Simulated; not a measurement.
Basis-set extrapolation for C2H9BN2, SMILES `BN(C)CN` (PBE0-D4/def2-TZVP geometry, frozen core). Multiplicity 1, RHF reference.

```csv
,def2-TZVPP,def2-QZVPP
HF,-214.657062,-214.667571
MP2 correlation,-0.884511,-0.942722
CCSD(T) correlation,-0.968145,not run
```

Energies in hartree. Use E(X) = E(∞) + A·exp(−7.88·√X) for Hartree–Fock and E(X) = E(∞) + B·X^(−2.97) for correlation, with X = 3 and 4, and add CCSD(T) minus MP2 of the smaller set to the MP2 limit.

Question: What is the CCSD(T) energy at the basis-set limit?

Answer: HF limit: -214.667571 + (-0.010509) × 0.13774 = -214.66902. MP2 limit: -0.942722 + (-0.058211) × 0.74074 = -0.98584. Higher-order term: -0.968145 − (-0.884511) = -0.08363. Total: -215.73849 hartree, 297.4 kJ/mol below CCSD(T)/def2-TZVPP.

Wall times of runs on this molecule (14 atoms): PBE0-D4/def2-TZVPP single point, 1.2 s; CCSD(T)/def2-TZVPP single point, 77 s. They ran on 4 threads of AMD EPYC 9R45. The hosts were shared with other jobs. The program was a development build.
